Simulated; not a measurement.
`Cl[SiH2][GeH3]` + `OC(F)(F)F` → `FC(F)(F)[O][GeH3]` + `[SiH3]Cl` at 298.15 K and 1 bar (cleavage of the Ge–Si bond).

Gas-phase electronic energies from the program, PBE0-D4/def2-TZVP geometries. CCSD(T)/CBS is the MP2 limit (def2-TZVPP, def2-QZVPP) plus CCSD(T) − MP2 in def2-TZVPP, frozen cores. This one scheme is used for every species. For Ge outer-core shells are correlated without core-valence functions, which leaves a few kJ/mol of doubt a bond. Scalar relativity is left out up to krypton. One conformer a species, not always the lowest.

| species | CCSD(T)/CBS energy (Eh) | H − E (kJ/mol) | S (J/(mol·K)) |
| --- | --- | --- | --- |
| `Cl[SiH2][GeH3]` | -2828.01436 | 128.5 | 336.0 |
| `OC(F)(F)F` | -413.21409 | 90.7 | 289.8 |
| `FC(F)(F)[O][GeH3]` | -2490.53861 | 132.7 | 361.2 |
| `[SiH3]Cl` | -750.69636 | 80.1 | 250.8 |

H − E and S are ideal-gas, rigid-rotor, harmonic terms from PBE0-D4/def2-TZVP, for one conformer and one mirror image of each species. 1 Eh = 2625.50 kJ/mol, R = 8.31446 J/(mol·K).

Question: By hand: ΔE, ΔH, ΔS and ΔG.

Answer: ΔE = (-2490.53861) + (-750.69636) − (-2828.01436) − (-413.21409) = -0.00652 Eh = -17.1 kJ/mol. Δ(H − E) = 132.7 + 80.1 − 128.5 − 90.7 = -6.4, so ΔH = -23.5 kJ/mol. ΔS = 361.2 + 250.8 − 336.0 − 289.8 = -13.8 J/(mol·K). ΔG = -23.5 − 298.15 × (-13.8)/1000 = -19.4 kJ/mol.

Question: By hand: the equilibrium constant, and the temperature at which ΔG would vanish if ΔH and ΔS stayed fixed.

Answer: log₁₀ K = −ΔG/(RT ln 10) = 3.4. ΔG = 0 at ΔH/ΔS = 1703 K, though so small a ΔS makes that figure unsure.

The number of gas molecules stays the same, so ΔS is small and ΔH decides. A doubt of 5 kJ/mol in ΔE shifts log₁₀ K by 0.9 here. Other conformers and mirror images would add mixing entropy, several J/(mol·K) or more a flexible species. Modes under 60 cm⁻¹, often nearly free rotors, make the harmonic entropy too high. These are equilibria of isolated gas molecules and say nothing of rates. Largest T1 diagnostic: 0.012 (customary marks: 0.02 for closed shells, 0.045 for open ones).

Wall times of runs on species here (5 to 9 atoms): PBE0-D4/def2-TZVPP single point (4 runs), 1.1 to 4.4 s each on 2 to 4 threads; PBE0-D4/def2-TZVP relaxation (4 runs), 5.5 to 54 s each on 2 to 4 threads; CCSD(T)/def2-QZVPP single point, 24 s on 2 threads; MP2/def2-QZVPP single point (3 runs), 11 to 28 s each on 2 to 4 threads; CCSD(T)/def2-TZVPP single point (4 runs), 2.6 s to 6.7 min each on 2 to 4 threads; PBE0-D4/def2-TZVP vibrational analysis (4 runs), 13 s to 3.1 min each on 2 to 4 threads. The processor was Arm Neoverse V1 (where recorded). Some hosts were shared, so the times are rough. The program was a development build.
